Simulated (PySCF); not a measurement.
Al2(mu-NH2)2(Br)4 (Al₂Br₄H₄N₂), SMILES [NH2][Al]([Br])[Br].[NH2][Al]([Br])[Br] (of the two monomers; the molecule is their bridged dimer), neutral, multiplicity 1. Atoms are numbered in the order given.

```xyz
12

Al     0.0000     0.0000     1.4036
Al     0.0000     0.0000    -1.4036
N      1.3520     0.0000     0.0000
H      1.9624     0.8218     0.0000
H      1.9624    -0.8218     0.0000
Br     0.0000    -1.9868     2.5044
Br     0.0000     1.9868     2.5044
N     -1.3520     0.0000     0.0000
H     -1.9624     0.8218     0.0000
H     -1.9624    -0.8218     0.0000
Br     0.0000    -1.9868    -2.5044
Br     0.0000     1.9868    -2.5044
```

Geometry optimised at B3LYP-D3(BJ)/def2-SVP. The isomer is the one that the SMILES or the coordinates give; other isomers of the formula were not compared. Other conformers were not sampled.

These are PBE0/pcSseg-1 run with PySCF values and carry that method's errors.

GIAO shieldings, no solvent; atoms alike by connectivity are averaged. δ = σ(ref) − σ: ¹⁵N against NH3 (σ = 267.4 ppm); ¹H against TMS (σ = 31.56 ppm), references at their B3LYP-D3(BJ)/def2-TZVP geometries, non-relativistic (without spin–orbit terms, shifts of atoms bonded to Cl or Br come out too high).

| nucleus | atoms | count | δ (ppm) |
|---|---|---|---|
| ¹⁵N | N3, N8 | 2 | 56.7 |
| ¹H | H4, H5, H9, H10 | 4 | 1.89 |
